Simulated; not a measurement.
Gas-phase electronic energies from the program, PBE0-D4/def2-TZVP geometries. CCSD(T)/CBS is the MP2 limit (def2-TZVPP, def2-QZVPP) plus CCSD(T) − MP2 in def2-TZVPP, frozen cores. Functionals use def2-TZVPP. B3LYP here is the variant with VWN-RPA as its local correlation; programs differ in this. def2 core potentials past Kr. For Sb outer-core shells are correlated without core-valence functions, which leaves a few kJ/mol of doubt a bond. One conformer a species, not always the lowest.

`[BH2][SbH][SiH3]` + `CCC(C)O` → `BCC(C)O` + `[CH3][SbH][SiH3]`  (formal exchange of groups at a B–Sb bond)

```tsv
level	ΔE (kcal/mol)	difference from CCSD(T)/CBS
PBE-D4	0.2	0.2
r2SCAN-D4	0.0	0.0
PBE0-D4	0.5	0.5
B3LYP-D4	-1.2	-1.2
ωB97X-V	-0.5	-0.5
ωB97M-V	-0.9	-0.9
B2PLYP	-0.6	-0.6
PBE	0.1	0.1
r2SCAN	-0.1	-0.1
PBE0	0.5	0.5
B3LYP	-1.3	-1.3
HF/def2-TZVPP	-0.7	-0.7
MP2/def2-TZVPP	0.4	0.4
SCS-MP2/def2-TZVPP	-0.2	-0.2
CCSD/def2-TZVPP	0.3	0.3
CCSD(T)/def2-TZVPP	0.5	0.5
HF/def2-QZVPP	-0.9	-0.9
MP2/def2-QZVPP	0.1	0.1
SCS-MP2/def2-QZVPP	-0.5	-0.5
HF/CBS(def2)	-0.9	-0.9
MP2/CBS(def2)	-0.1	-0.1
CCSD/CBS(def2)	-0.2	-0.2
CCSD(T)/CBS	0.0	0
```

Largest T1 diagnostic among the species: 0.015.

In def2-TZVPP, CCSD(T) changes the Hartree–Fock value by +1.2 kcal/mol (the triples alone add +0.2 kcal/mol) and MP2 changes it by +1.1 kcal/mol.

CCSD(T)/CBS has its own doubt, a few kJ/mol and more with outer-core shells, so smaller differences from it don't rank the levels.

Wall-clock times of runs on species here (9 to 15 atoms): PBE-D4/def2-TZVPP single point (4 runs), 1.8 to 3.2 s each; B3LYP-D4/def2-TZVPP single point (4 runs), 3.1 to 6.5 s each; MP2/def2-QZVPP single point (4 runs), 13 to 24 s each; CCSD(T)/def2-TZVPP single point (4 runs), 77 s to 2.8 min each. They ran on 2 to 4 threads of various AMD EPYC, Arm Neoverse and Intel Xeon processors. The hosts were shared with other jobs. The program was a development build.
